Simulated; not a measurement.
`O[C](F)(Cl)[ZnH]` + H₂O → `OC(O)(F)Cl` + `[ZnH2]` at 298.15 K and 1 bar (formal hydrolysis of a C–Zn bond).

Calculated with an electronic-structure code (gas phase, PBE0-D4/def2-TZVP geometries, no zero-point term in ΔE). CCSD(T)/CBS is the MP2 limit (def2-TZVPP, def2-QZVPP) plus CCSD(T) − MP2 in def2-TZVPP, frozen cores. This one scheme is used for every species. Scalar relativity is left out up to krypton. One conformer a species, not always the lowest.

```
           species  CCSD(T)/CBS energy (Eh)  H − E (kJ/mol)  S (J/(mol·K))
`O[C](F)(Cl)[ZnH]`              -2452.34912            98.2          343.8
               H₂O                -76.37941            66.4          188.7
      `OC(O)(F)Cl`               -749.17184           119.9          306.6
          `[ZnH2]`              -1779.54550            39.9          200.9
```

H − E and S are ideal-gas, rigid-rotor, harmonic terms from PBE0-D4/def2-TZVP, for one conformer and one mirror image of each species. 1 Eh = 2625.50 kJ/mol, R = 8.31446 J/(mol·K).

By hand: ΔE, ΔH, ΔS and ΔG.

ΔE = (-749.17184) + (-1779.54550) − (-2452.34912) − (-76.37941) = 0.01119 Eh = 29.4 kJ/mol. Δ(H − E) = 119.9 + 39.9 − 98.2 − 66.4 = -4.8, so ΔH = 24.6 kJ/mol. ΔS = 306.6 + 200.9 − 343.8 − 188.7 = -25.0 J/(mol·K). ΔG = 24.6 − 298.15 × (-25.0)/1000 = 32.1 kJ/mol.

By hand: the equilibrium constant, and the temperature at which ΔG would vanish if ΔH and ΔS stayed fixed.

log₁₀ K = −ΔG/(RT ln 10) = -5.6. ΔH and −TΔS have one sign here, so there is no such temperature.

ΔH outweighs TΔS. A doubt of 5 kJ/mol in ΔE shifts log₁₀ K by 0.9 here. Other conformers and mirror images would add mixing entropy, several J/(mol·K) or more a flexible species. These are equilibria of isolated gas molecules and say nothing of rates. Largest T1 diagnostic: 0.016 (customary marks: 0.02 for closed shells, 0.045 for open ones).

Wall times of runs on species here (3 to 7 atoms): CCSD(T)/def2-QZVPP single point, 1.4 s on 2 threads; PBE0-D4/def2-TZVPP single point (4 runs), 0.2 to 3.4 s each on 2 to 4 threads; PBE0-D4/def2-TZVP relaxation (4 runs), 0.8 to 45 s each on 2 to 4 threads; MP2/def2-QZVPP single point, 20 s on 2 threads; CCSD(T)/def2-TZVPP single point (2 runs), 0.3 s to 1.9 min each on 2 threads; PBE0-D4/def2-TZVP vibrational analysis (4 runs), 0.8 s to 1.9 min each on 2 to 4 threads. The processor was Arm Neoverse V1 (where recorded). Some hosts were shared with other jobs. The program was a development build.
